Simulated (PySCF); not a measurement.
PySCF input for C₂H₂BF₃, SMILES C=C(F)B(F)F, HF/def2-TZVP. Geometry optimised at B3LYP-D3(BJ)/def2-SVP. The values are those of a single conformer.

```python
import numpy as np
from pyscf import gto, scf, dft, lo
from pyscf.data import radii
from pyscf.prop.polarizability import rks as pol

mol = gto.M(
    atom='''
    C    -1.11757486   -1.54683841    0.00000000
    C    -0.01664088   -0.78715282    0.00000000
    F     1.20226914   -1.36221585    0.00000000
    B    -0.02557497    0.77296485    0.00000000
    F     1.09142507    1.47052605    0.00000000
    F    -1.17258782    1.43045986    0.00000000
    H    -2.09948858   -1.07150688    0.00000000
    H    -1.05729974   -2.63830056    0.00000000
    ''',
    basis='def2-TZVP',
    charge=0,
    spin=0,
    symmetry=True,
    max_memory=1600,
    verbose=4,
)
mf = scf.RHF(mol).density_fit(auxbasis='def2-universal-jkfit')
mf.conv_tol = 1e-10
mf.max_cycle = 100
mf.kernel()
mf.analyze()

# [left out here: the lines that compute and print the populations, bond orders and multipoles]
```

Log of the run:

```
PySCF version 2.14.0

[INPUT] verbose = 4
[INPUT] num. atoms = 8
[INPUT] num. electrons = 46
[INPUT] charge = 0
[INPUT] spin (= nelec alpha-beta = 2S) = 0
[INPUT] symmetry True subgroup None
[INPUT] Mole.unit = angstrom
[INPUT] Symbol           X                Y                Z      unit          X                Y                Z       unit  Magmom
[INPUT]  1 C     -1.117574860000  -1.546838410000   0.000000000000 AA   -2.111910409099  -2.923100953858   0.000000000000 Bohr   0.0
[INPUT]  2 C     -0.016640880000  -0.787152820000   0.000000000000 AA   -0.031446705672  -1.487503247979   0.000000000000 Bohr   0.0
[INPUT]  3 F      1.202269140000  -1.362215850000   0.000000000000 AA    2.271959402616  -2.574214879042   0.000000000000 Bohr   0.0
[INPUT]  4 B     -0.025574970000   0.772964850000   0.000000000000 AA   -0.048329688944   1.460691870416   0.000000000000 Bohr   0.0
[INPUT]  5 F      1.091425070000   1.470526050000   0.000000000000 AA    2.062494467784   2.778891493538   0.000000000000 Bohr   0.0
[INPUT]  6 F     -1.172587820000   1.430459860000   0.000000000000 AA   -2.215869836801   2.703177367584   0.000000000000 Bohr   0.0
[INPUT]  7 H     -2.099488580000  -1.071506880000   0.000000000000 AA   -3.967458417852  -2.024854543787   0.000000000000 Bohr   0.0
[INPUT]  8 H     -1.057299740000  -2.638300560000   0.000000000000 AA   -1.998006940174  -4.985665492687   0.000000000000 Bohr   0.0

nuclear repulsion = 214.840281646971
point group symmetry = Cs
symmetry origin: [-4.10810019e-09 -1.23243004e-09  0.00000000e+00]
symmetry axis x: [1.00000000e+00 3.38482374e-10 0.00000000e+00]
symmetry axis y: [-3.38482374e-10  1.00000000e+00  0.00000000e+00]
symmetry axis z: [0. 0. 1.]
num. orbitals of irrep A' = 136
num. orbitals of irrep A" = 62
number of shells = 74
number of NR pGTOs = 292
number of NR cGTOs = 198
basis = def2-TZVP
ecp = {}


[settings echo left out]
init E= -400.987686125613
HOMO (A") = -0.266467681855201  LUMO (A") = 0.00984163357852086  gap/eV = 7.51876
cycle= 1 E= -400.048240713507  delta_E= 0.939  |g|= 0.792  |ddm|= 2.21
HOMO (A") = -0.461250944097969  LUMO (A") = 0.0138496799827267  gap/eV = 12.92815
cycle= 2 E= -400.146702486462  delta_E= -0.0985  |g|= 0.483  |ddm|= 0.723
HOMO (A") = -0.412117925806785  LUMO (A") = 0.0648451723326329  gap/eV = 12.97883
cycle= 3 E= -400.181786363338  delta_E= -0.0351  |g|= 0.0668  |ddm|= 0.218
HOMO (A") = -0.402090994490938  LUMO (A") = 0.0763381616378962  gap/eV = 13.01872
cycle= 4 E= -400.183201579223  delta_E= -0.00142  |g|= 0.0156  |ddm|= 0.0734
HOMO (A") = -0.405321957209474  LUMO (A") = 0.0741181312376008  gap/eV = 13.04623
cycle= 5 E= -400.183285841126  delta_E= -8.43e-05  |g|= 0.00397  |ddm|= 0.0199
HOMO (A") = -0.404877953661632  LUMO (A") = 0.0742650728699553  gap/eV = 13.03815
cycle= 6 E= -400.183293069969  delta_E= -7.23e-06  |g|= 0.0018  |ddm|= 0.00516
HOMO (A") = -0.404850344770107  LUMO (A") = 0.074364241533894  gap/eV = 13.04009
cycle= 7 E= -400.183294365532  delta_E= -1.3e-06  |g|= 0.000566  |ddm|= 0.00222
HOMO (A") = -0.404900148839447  LUMO (A") = 0.0743539439720439  gap/eV = 13.04117
cycle= 8 E= -400.183294569654  delta_E= -2.04e-07  |g|= 0.000172  |ddm|= 0.000941
HOMO (A") = -0.404861834231896  LUMO (A") = 0.0743731707354177  gap/eV = 13.04065
cycle= 9 E= -400.183294592455  delta_E= -2.28e-08  |g|= 6.69e-05  |ddm|= 0.000318
HOMO (A") = -0.404869313544613  LUMO (A") = 0.0743704419061564  gap/eV = 13.04078
cycle= 10 E= -400.183294595501  delta_E= -3.05e-09  |g|= 1.92e-05  |ddm|= 0.000142
HOMO (A") = -0.404871183507344  LUMO (A") = 0.0743692512650144  gap/eV = 13.04080
cycle= 11 E= -400.183294595831  delta_E= -3.3e-10  |g|= 1.08e-05  |ddm|= 4.28e-05
HOMO (A") = -0.404870812466968  LUMO (A") = 0.0743695988822083  gap/eV = 13.04080
cycle= 12 E= -400.183294595884  delta_E= -5.3e-11  |g|= 2.65e-06  |ddm|= 1.9e-05
HOMO (A") = -0.40487119695098  LUMO (A") = 0.0743694803387575  gap/eV = 13.04080
Extra cycle  E= -400.183294595887  delta_E= -3.18e-12  |g|= 1.52e-06  |ddm|= 3.08e-06
converged SCF energy = -400.183294595887
**** SCF Summaries ****
Total Energy =                        -400.183294595887332
Nuclear Repulsion Energy =             214.840281646971476
One-electron Energy =                 -981.699210148956013
Two-electron Energy =                  366.675633906097175
Two-electron Coulomb Energy =          412.010252780899691
DFT Exchange-Correlation Energy =      -45.334618874802516
HOMO-LUMO gap [eV] =                    13.040803066217288
Wave-function symmetry = A'
occupancy for each irrep:     A'   A"
                              19    4
**** MO energy ****
MO #1 (A' #1), energy= -26.3238647379343 occ= 2
MO #2 (A' #2), energy= -26.3220444128245 occ= 2
MO #3 (A' #3), energy= -26.3124589941907 occ= 2
MO #4 (A' #4), energy= -11.3261868341867 occ= 2
MO #5 (A' #5), energy= -11.2699997394666 occ= 2
MO #6 (A' #6), energy= -7.72788247176902 occ= 2
MO #7 (A' #7), energy= -1.65515229545943 occ= 2
[...]
pop of  0 C 3dz^2         0.00294
pop of  0 C 3dxz          0.00118
pop of  0 C 3dx2-y2       0.00216
pop of  0 C 4dxy          0.00012
pop of  0 C 4dyz          0.00002
pop of  0 C 4dz^2         0.00005
pop of  0 C 4dxz          0.00007
pop of  0 C 4dx2-y2       0.00077
pop of  0 C 4f-3          0.00131
pop of  0 C 4f-2          0.00003
pop of  0 C 4f-1          0.00042
pop of  0 C 4f+0          0.00022
pop of  0 C 4f+1          0.00037
pop of  0 C 4f+2          0.00001
pop of  0 C 4f+3          0.00020
pop of  1 C 1s            1.99999
pop of  1 C 2s            0.94387
pop of  1 C 3s            0.00558
pop of  1 C 4s            0.00068
pop of  1 C 5s            0.00019
pop of  1 C 2px           0.76191
pop of  1 C 2py           1.06846
pop of  1 C 2pz           1.00470
pop of  1 C 3px           0.00786
pop of  1 C 3py           0.00593
pop of  1 C 3pz           0.00195
pop of  1 C 4px           0.00055
pop of  1 C 4py           0.00094
pop of  1 C 4pz           0.00022
pop of  1 C 3dxy          0.00334
pop of  1 C 3dyz          0.00033
pop of  1 C 3dz^2         0.00228
pop of  1 C 3dxz          0.00599
pop of  1 C 3dx2-y2       0.00445
pop of  1 C 4dxy          0.00095
pop of  1 C 4dyz          0.00018
pop of  1 C 4dz^2         0.00013
pop of  1 C 4dxz          0.00010
pop of  1 C 4dx2-y2       0.00069
pop of  1 C 4f-3          0.00146
pop of  1 C 4f-2          0.00008
pop of  1 C 4f-1          0.00052
pop of  1 C 4f+0          0.00051
pop of  1 C 4f+1          0.00049
pop of  1 C 4f+2          0.00010
pop of  1 C 4f+3          0.00049
pop of  2 F 1s            1.99999
pop of  2 F 2s            1.82844
pop of  2 F 3s            0.00341
pop of  2 F 4s            0.00067
pop of  2 F 5s            0.00001
pop of  2 F 2px           1.63056
pop of  2 F 2py           1.89667
pop of  2 F 2pz           1.94352
pop of  2 F 3px           0.00196
pop of  2 F 3py           0.00452
pop of  2 F 3pz           0.00238
pop of  2 F 4px           0.00096
pop of  2 F 4py           0.00093
pop of  2 F 4pz           0.00109
pop of  2 F 3dxy          0.00263
pop of  2 F 3dyz          0.00028
pop of  2 F 3dz^2         0.00127
pop of  2 F 3dxz          0.00111
pop of  2 F 3dx2-y2       0.00224
pop of  2 F 4dxy          0.00025
pop of  2 F 4dyz          0.00004
pop of  2 F 4dz^2         0.00012
pop of  2 F 4dxz          0.00008
pop of  2 F 4dx2-y2       0.00023
pop of  2 F 4f-3          0.00013
pop of  2 F 4f-2          0.00003
pop of  2 F 4f-1          0.00002
pop of  2 F 4f+0          0.00003
pop of  2 F 4f+1          0.00007
pop of  2 F 4f+2          0.00002
pop of  2 F 4f+3          0.00006
pop of  3 B 1s            1.99989
pop of  3 B 2s            0.63191
pop of  3 B 3s            0.01032
pop of  3 B 4s            0.00031
pop of  3 B 5s            0.00139
pop of  3 B 2px           0.48615
pop of  3 B 2py           0.70554
pop of  3 B 2pz           0.31487
pop of  3 B 3px           0.01964
pop of  3 B 3py           0.01722
pop of  3 B 3pz           0.00320
pop of  3 B 4px           0.00270
pop of  3 B 4py           0.00155
pop of  3 B 4pz           0.00000
pop of  3 B 3dxy          0.00253
pop of  3 B 3dyz          0.00272
pop of  3 B 3dz^2         0.00110
pop of  3 B 3dxz          0.00549
pop of  3 B 3dx2-y2       0.00619
pop of  3 B 4dxy          0.00228
pop of  3 B 4dyz          0.00039
pop of  3 B 4dz^2         0.00021
pop of  3 B 4dxz          0.00076
pop of  3 B 4dx2-y2       0.00152
pop of  3 B 4f-3          0.00085
pop of  3 B 4f-2          0.00050
pop of  3 B 4f-1          0.00048
pop of  3 B 4f+0          0.00069
pop of  3 B 4f+1          0.00049
pop of  3 B 4f+2          0.00007
pop of  3 B 4f+3          0.00117
pop of  4 F 1s            1.99999
pop of  4 F 2s            1.76682
pop of  4 F 3s            0.00208
pop of  4 F 4s            0.00095
pop of  4 F 5s            0.00002
pop of  4 F 2px           1.80087
pop of  4 F 2py           1.88144
pop of  4 F 2pz           1.87100
pop of  4 F 3px           0.00126
pop of  4 F 3py           0.00322
pop of  4 F 3pz           0.00085
pop of  4 F 4px           0.00154
pop of  4 F 4py           0.00117
pop of  4 F 4pz           0.00113
pop of  4 F 3dxy          0.00412
pop of  4 F 3dyz          0.00061
pop of  4 F 3dz^2         0.00142
pop of  4 F 3dxz          0.00149
pop of  4 F 3dx2-y2       0.00216
pop of  4 F 4dxy          0.00056
pop of  4 F 4dyz          0.00007
pop of  4 F 4dz^2         0.00019
pop of  4 F 4dxz          0.00015
pop of  4 F 4dx2-y2       0.00025
pop of  4 F 4f-3          0.00022
pop of  4 F 4f-2          0.00005
pop of  4 F 4f-1          0.00003
pop of  4 F 4f+0          0.00003
pop of  4 F 4f+1          0.00007
pop of  4 F 4f+2          0.00001
pop of  4 F 4f+3          0.00007
pop of  5 F 1s            1.99999
pop of  5 F 2s            1.76943
pop of  5 F 3s            0.00206
pop of  5 F 4s            0.00096
pop of  5 F 5s            0.00003
pop of  5 F 2px           1.79546
pop of  5 F 2py           1.88805
pop of  5 F 2pz           1.87763
pop of  5 F 3px           0.00105
pop of  5 F 3py           0.00289
pop of  5 F 3pz           0.00071
pop of  5 F 4px           0.00161
pop of  5 F 4py           0.00113
pop of  5 F 4pz           0.00113
pop of  5 F 3dxy          0.00378
pop of  5 F 3dyz          0.00056
pop of  5 F 3dz^2         0.00140
pop of  5 F 3dxz          0.00145
pop of  5 F 3dx2-y2       0.00228
pop of  5 F 4dxy          0.00052
pop of  5 F 4dyz          0.00006
pop of  5 F 4dz^2         0.00019
pop of  5 F 4dxz          0.00014
pop of  5 F 4dx2-y2       0.00027
pop of  5 F 4f-3          0.00021
pop of  5 F 4f-2          0.00004
pop of  5 F 4f-1          0.00003
pop of  5 F 4f+0          0.00003
pop of  5 F 4f+1          0.00008
pop of  5 F 4f+2          0.00001
pop of  5 F 4f+3          0.00007
pop of  6 H 1s            0.85028
pop of  6 H 2s            0.00646
pop of  6 H 3s            0.00237
pop of  6 H 2px           0.00126
pop of  6 H 2py           0.00032
pop of  6 H 2pz           0.00015
pop of  7 H 1s            0.85508
pop of  7 H 2s            0.00689
pop of  7 H 3s            0.00238
pop of  7 H 2px           0.00012
pop of  7 H 2py           0.00140
pop of  7 H 2pz           0.00007
 [note: PySCF takes these on meta-Lowdin orbitals]
 ** Mulliken atomic charges  **
charge of    0C =     -0.20541
charge of    1C =      0.17507
charge of    2F =     -0.32371
charge of    3B =      0.77789
charge of    4F =     -0.34382
charge of    5F =     -0.35324
charge of    6H =      0.13915
charge of    7H =      0.13407
Dipole moment(X, Y, Z, Debye): -1.83251, -1.23183,  0.00000
Mulliken charges [-0.2032  0.0333 -0.2654  0.754  -0.3114 -0.3336  0.1686  0.1577] spin [0. 0. 0. 0. 0. 0. 0. 0.]
lowdin charges [-0.0969 -0.2227  0.1381 -0.7011  0.3082  0.2967  0.144   0.1337] spin [0. 0. 0. 0. 0. 0. 0. 0.]
meta_lowdin charges [-0.2054  0.1751 -0.3237  0.7779 -0.3438 -0.3532  0.1392  0.1341] spin [0. 0. 0. 0. 0. 0. 0. 0.]
IAO charges [-0.2634  0.1333 -0.3276  0.8791 -0.3722 -0.3825  0.1685  0.1648] spin [0. 0. 0. 0. 0. 0. 0. 0.]
bond order C1-C2: Mayer 1.875, Wiberg (Lowdin) 2.035
bond order C1-F3: Mayer 0.001, Wiberg (Lowdin) 0.149
bond order C2-F3: Mayer 0.928, Wiberg (Lowdin) 1.628
bond order C1-B4: Mayer 0.069, Wiberg (Lowdin) 0.332
bond order C2-B4: Mayer 1.039, Wiberg (Lowdin) 1.122
bond order F3-B4: Mayer -0.005, Wiberg (Lowdin) 0.129
bond order B4-F5: Mayer 1.116, Wiberg (Lowdin) 2.050
bond order B4-F6: Mayer 1.080, Wiberg (Lowdin) 2.021
bond order C1-H7: Mayer 0.949, Wiberg (Lowdin) 0.874
bond order C2-H7: Mayer 0.005, Wiberg (Lowdin) 0.118
bond order C1-H8: Mayer 0.952, Wiberg (Lowdin) 0.887
bond order C2-H8: Mayer 0.007, Wiberg (Lowdin) 0.115
dipole / D [-1.8325 -1.2318  0.    ] traceless quadrupole (Buckingham) / D A [[-1.9071  5.0159  0.    ]
 [ 5.0159 -0.2306  0.    ]
 [ 0.      0.      2.1376]]
ESP charges [-0.5222  0.1221 -0.2092  0.7549 -0.3066 -0.3223  0.2161  0.2673]
Isotropic polarizability 35.3677167919
Polarizability anisotropy 16.5243844334
 [note: PySCF takes this from the diagonal elements alone (41.12, 40.63, 24.36 bohr^3); in these axes the tensor also has xy = 7.96 bohr^3, so the full, rotation-invariant anisotropy is larger]
```

The calculation finished and met its thresholds.
